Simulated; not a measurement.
Question: Method: scalar-relativistic Kohn-Sham, LDA (Slater exchange, VWN5 correlation), spin-polarised, spherical densities, finite nucleus; open shells are filled with parallel spins first (spin-orbit coupling, left out, can overturn this in heavy ions); Fermi nuclear charge, rms radius of each element as measured or else 0.836 A^(1/3) + 0.57 fm; computed with a radial shooting solver on a logarithmic mesh with Libxc functionals. Response by self-consistent Sternheimer equations with the Hartree and adiabatic LDA kernel, the relativistic mass of each level held fixed and spin-orbit coupling left out. For heavy and open-shell atoms this level of theory can miss by tens of per cent. Rank Te3+, Es2+, No2+, Th, S3+, Li2+, Dy+, Kr, W2+ (NIST ground configurations) by static dipole polarisability, largest first.

Answer: Th 142.9, Dy+ 63.07, Kr 18.06, W2+ 13.62, Es2+ 10.53, Te3+ 10.15, No2+ 8.687, S3+ 5.228, Li2+ 0.06139 bohr^3.

Run times: 9 timed runs behind this took 0.09 to 2.7 s of wall time each (median 1.9 s), on one thread (processor not recorded).
